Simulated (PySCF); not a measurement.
O4Re, charge -1, singlet, at a GFN2-xTB geometry (such geometries of metal compounds can be far from the true shape) (core potentials on Re).

Input for PySCF:
```python
from pyscf import gto, scf, dft

mol = gto.Mole()
mol.atom = '''
    Re   -0.00000000   -0.00000000   -0.00000000
    O     1.39815894   -0.28174519   -0.91187613
    O     0.42640792    0.28515594    1.61326043
    O    -0.81278078    1.35112420   -0.61611495
    O    -1.01178608   -1.35453494   -0.08526935
'''
mol.basis = 'def2-tzvp'
mol.ecp = {'Re': 'def2-tzvp'}
mol.charge = -1
mol.verbose = 4
mol.build()

mf = dft.RKS(mol)
mf.xc = 'b3lyp'
mf = mf.density_fit(auxbasis='def2-universal-jkfit')
mf.kernel()
```

Question: What is the computed Mulliken (on the basis functions themselves) charges in atom order (DF-B3LYP/def2-TZVP in PySCF)?

Answer: Re1 1.52, O2 -0.63, O3 -0.63, O4 -0.63, O5 -0.63

Question: Give the HOMO-LUMO gap at the level DF-B3LYP/def2-TZVP.

Answer: 7.38 eV

Question: Roughly what does it cost on one core?

Answer: very roughly 11 core-seconds.
